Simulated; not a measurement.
Basis-set extrapolation for CH6Cl2Si2 (`Cl[SiH2]C[SiH2]Cl`) (PBE0-D4/def2-TZVP geometry, frozen core, the Gaussian-basis code of the program). Multiplicity 1, RHF reference.

```tsv
	def2-TZVPP	def2-QZVPP
HF	-1538.414396	-1538.459978
MP2 correlation	-0.799093	-0.868801
CCSD(T) correlation	-0.906817	not run
```

Energies in hartree. Use E(X) = E(∞) + A·exp(−7.88·√X) for Hartree–Fock and E(X) = E(∞) + B·X^(−2.97) for correlation, with X = 3 and 4, and add CCSD(T) minus MP2 of the smaller set to the MP2 limit.

**Question.** What is the CCSD(T) energy at the basis-set limit?

**Answer.** HF limit: -1538.459978 + (-0.045582) × 0.13774 = -1538.46626. MP2 limit: -0.868801 + (-0.069708) × 0.74074 = -0.92044. Higher-order term: -0.906817 − (-0.799093) = -0.10772. Total: -1539.49442 hartree, 454.8 kJ/mol below CCSD(T)/def2-TZVPP.

Wall-clock times of runs on this molecule (11 atoms): PBE0-D4/def2-TZVPP single point, 7.5 s; CCSD(T)/def2-TZVPP single point, 4.3 min. They ran on 4 threads of Arm Neoverse V2. The hosts were shared with other jobs. The program was a development build.
